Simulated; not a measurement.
Q: All-electron calculation, scalar-relativistic Kohn-Sham, exchange-only LDA, spin-polarised, spherical densities, finite nucleus; open shells are filled with parallel spins first (spin-orbit coupling, left out, can overturn this in heavy ions); Fermi nuclear charge, rms radius of each element as measured or else 0.836 A^(1/3) + 0.57 fm. Program: a radial shooting solver on a logarithmic mesh with Libxc functionals. Response by self-consistent Sternheimer equations with the Hartree and adiabatic exchange-only LDA kernel, the relativistic mass of each level held fixed and spin-orbit coupling left out. For heavy and open-shell atoms this level of theory can miss by tens of per cent. Estimate the static dipole polarisabilities of Au3+ ([Xe] 4f14 5d8) and Bh ([Rn] 5f14 6d5 7s2) and the C6 coefficients of the three pairs.

A: alpha = 6.287 and 56.91 bohr^3; C6 = 36.94 (Au3+-Au3+), 141.4 (Au3+-Bh), 735.6 (Bh-Bh) hartree bohr^6.

Cost: of two timed runs behind this, the shorter took 1.9 s of wall time and the longer 2.8 s, on one thread (processor not recorded).
